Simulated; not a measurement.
Isolated molecules relaxed with PBE0-D4/def2-TZVP; ΔE leaves out vibrations. CCSD(T)/CBS is the MP2 limit (def2-TZVPP, def2-QZVPP) plus CCSD(T) − MP2 in def2-TZVPP, frozen cores. Functionals use def2-TZVPP. Each species was taken in one conformer, which may not be the lowest.

`C=C(F)[SiH2][AlH2]` + `C[Si](O)(F)F` → `C[Si](F)(F)[O][AlH2]` + `C=C(F)[SiH3]`  (cleavage of the Al–Si bond)

CCSD(T)/CBS gives -1.70 eV.

Q: Another level gave -1.74 eV. Which?
A. PBE-D4/def2-TZVPP
B. PBE0-D4/def2-TZVPP
C. ωB97X-V/def2-TZVPP
D. CCSD/def2-TZVPP

A: D. CCSD/def2-TZVPP -1.74, PBE0-D4 -1.50, ωB97X-V -1.67, PBE-D4 -1.43 eV.

Largest T1 diagnostic among the species: 0.013.

From PBE to PBE0 (25 % exact exchange), in def2-TZVPP and without D4, ΔE moves by −0.07 eV. In def2-TZVPP, CCSD(T) changes the Hartree–Fock value by +0.24 eV (the triples alone add +0.04 eV) and MP2 changes it by +0.15 eV.

CCSD(T)/CBS has its own doubt, a few kJ/mol and more with outer-core shells, so smaller differences from it don't rank the levels.

Wall times of runs on species here (9 to 11 atoms): PBE-D4/def2-TZVPP single point (4 runs), 1.3 to 2.7 s each; PBE0-D4/def2-TZVP vibrational analysis (2 runs), 72 to 94 s each. They ran on 2 to 4 threads of various AMD EPYC and Arm Neoverse processors. The hosts were shared, and the program was a development build.
